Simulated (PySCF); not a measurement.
methylamine (CH5N), singlet, geometry from GFN2-xTB; PBE0/6-31G*, IEF-PCM(water) (PySCF).

A correct input:

The PySCF input:
```python
from pyscf import gto, scf, dft, solvent

mol = gto.Mole()
mol.atom = '''
    C     0.060157    0.700592   -0.001314
    N     0.039662   -0.751725    0.002997
    H    -0.934520    1.169431   -0.017954
    H    -0.463987   -1.092953    0.815181
    H    -0.439056   -1.098165   -0.821958
    H     0.586038    1.042914    0.889314
    H     0.612946    1.037289   -0.877677
'''
mol.basis = '6-31g*'
mol.charge = 0
mol.spin = 0
mol.verbose = 4
mol.build()

mf = dft.RKS(mol)
mf.xc = 'pbe0'
mf = mf.PCM()
mf.with_solvent.method = 'IEF-PCM'
mf.with_solvent.eps = 78.3553
mf.kernel()
```

It converges to -95.73738 Eh.

Edit:
```diff
 mf.with_solvent.method = 'IEF-PCM'
-mf.with_solvent.eps = 78.3553
+mf.with_solvent.eps = 1.78
 mf.kernel()
```

### Question
Predict the outcome of the edited job.

### Answer
The optical dielectric constant of water was typed for the static one. The run ends without an error, but with the wrong result: -95.73278 Eh against -95.73738 Eh for the correct input (2.88 kcal/mol).

Edit:
```diff
 mf.with_solvent.method = 'IEF-PCM'
-mf.with_solvent.eps = 78.3553
+mf.with_solvent.eps = 'water'
 mf.kernel()
```

### Question
What happens when this is run?

### Answer
Eps was given the solvent's name. The program stops before any SCF cycle: `TypeError: unsupported operand type(s) for -: 'str' and 'float'`.

Edit:
```diff
 mf = mf.PCM()
-mf.with_solvent.method = 'IEF-PCM'
+mf.with_solvent.method = 'IEFPCM-SMD'
 mf.with_solvent.eps = 78.3553
```

### Question
What happens when this is run?

### Answer
The model's name is misspelt. The program stops before any SCF cycle: `RuntimeError: Unknown implicit solvent model: IEFPCM-SMD`.
